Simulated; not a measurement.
Reactions of `C[Si](N)(F)P`.

Program: an electronic-structure code. Geometries: PBE0-D4/def2-TZVP. ΔE: electronic, gas phase. CCSD(T)/CBS is the MP2 limit (def2-TZVPP, def2-QZVPP) plus CCSD(T) − MP2 in def2-TZVPP, frozen cores. This one scheme is used for every species, atoms too. Functionals use def2-TZVPP. No spin–orbit coupling; open shells (•) take unrestricted orbitals. Spin–orbit coupling would lower the free atoms: a little for C, F, Si. One conformer a species, not always the lowest.

```
                                                      reaction  CCSD(T)/CBS(def2) (kcal/mol)
               `C[Si](N)(F)P` → C• + F• + 7 H• + N• + P• + Si•                        1023.8
                  `C[Si](N)(F)P` + HCl → `C[Si](N)(F)Cl` + PH₃                         -21.2
                      `C[Si](N)(F)P` + H₂ → `C[SiH](F)P` + NH₃                          13.0
                   `C[Si](N)(F)P` + BH₃ → `B[Si](C)(N)F` + PH₃                          11.1
                      `C[Si](N)(F)P` + H₂ → `N[SiH](F)P` + CH₄                          -3.9
             `C[Si](N)(F)P` → `[CH2]` (triplet) + `N[SiH](F)P`                             ?
`C[Si](N)(F)P` + `FC1N[SiH2]1` → `CN1[SiH2]C1F` + `N[SiH](F)P`                          17.8
                   `C[Si](N)(F)P` + CH₄ → `C[Si](C)(N)F` + PH₃                           4.8
                 `C[Si](N)(F)P` + `BO` → `C[Si](N)(F)BO` + PH₃                             ?
        `C[Si](N)(F)P` + `COB(N)O` → `COB(N)OC` + `N[SiH](F)P`                             ?
```

(1) Fill in the missing values. (Estimate.)

Largest T1 diagnostic: 0.014, for `BO`.

Results:

(1) The program gave: `C[Si](N)(F)P` → `[CH2]` (triplet) + `N[SiH](F)P`: +116.3 kcal/mol; `C[Si](N)(F)P` + `BO` → `C[Si](N)(F)BO` + PH₃: +12.9 kcal/mol; `C[Si](N)(F)P` + `COB(N)O` → `COB(N)OC` + `N[SiH](F)P`: +25.9 kcal/mol.

Wall-clock times of runs on species here (2 to 14 atoms): PBE0-D4/def2-TZVPP single point (19 runs), 0.05 to 7 s each on 2 to 8 threads, plus one NVIDIA H100 GPU for one of the runs; CCSD(T)/def2-TZVPP single point (19 runs), 0.1 s to 4.2 min each on 2 to 8 threads, plus one NVIDIA H100 GPU for one of the runs. They ran on various AMD EPYC, Arm Neoverse and Intel Xeon processors (where recorded). Some hosts and some GPUs were shared, so the times are rough. The program was a development build.
